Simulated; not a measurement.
Values are calculated unless marked as measured or tabulated.
Species: Es86+. Configuration: [Ne] 3s2 3p1. Code: a radial shooting solver on a logarithmic mesh with Libxc functionals. Model: scalar-relativistic Kohn-Sham, r2SCAN, spin-polarised, spherical densities, finite nucleus; open shells are filled with parallel spins first (spin-orbit coupling, left out, can overturn this in heavy ions); meta-GGA in the generalised Kohn-Sham scheme; Fermi nuclear charge, rms radius 5.85 fm (estimated from 0.836 A^(1/3) + 0.57 fm).

Normalised radial functions P(r) = r R(r), r in bohr:

r           3p up
0.001329   0.0487
0.001475   0.0573
0.001637   0.0674
0.001831   0.0802
0.002031   0.0942
0.002254   0.1106
0.002521   0.1314
0.002797   0.1540
0.003104   0.1803
0.003444   0.2109
0.003852   0.2493
0.004274   0.2908
0.004743   0.3385
0.005305   0.3976
0.005886   0.4606
0.006531   0.5321
0.007306   0.6191
0.008106   0.7099
0.008995   0.8104
0.009981   0.9205
0.01116    1.0490
0.01239    1.1763
0.01374    1.3089
0.01537    1.4540
0.01706    1.5861
0.01893    1.7094
0.02117    1.8237
0.02349    1.9029
0.02607    1.9452
0.02892    1.9388
0.03235    1.8635
0.0359     1.7175
0.03983    1.4883
0.04455    1.1419
0.04943    0.7276
0.05485    0.2317
0.06135   -0.3740
0.06808   -0.9746
0.07554   -1.5753
0.08382   -2.1324
0.09375   -2.6305
0.104     -2.9532
0.1154    -3.1090
0.1291    -3.0748
0.1433    -2.8649
0.159     -2.5152
0.1778    -2.0393
0.1973    -1.5667
0.2189    -1.1205
0.2429    -0.7416
0.2717    -0.4325
0.3015    -0.2380
0.3345    -0.1182
0.3741    -0.0490
0.4151    -0.0190

3p up: eigenvalue -12798.5 eV, 1 radial node at r = 0.0573 bohr, <r> = 0.127 bohr, 90 % of the charge inside 0.188 bohr.

The calculation behind this took 0.13 s of wall time on one thread (processor not recorded).
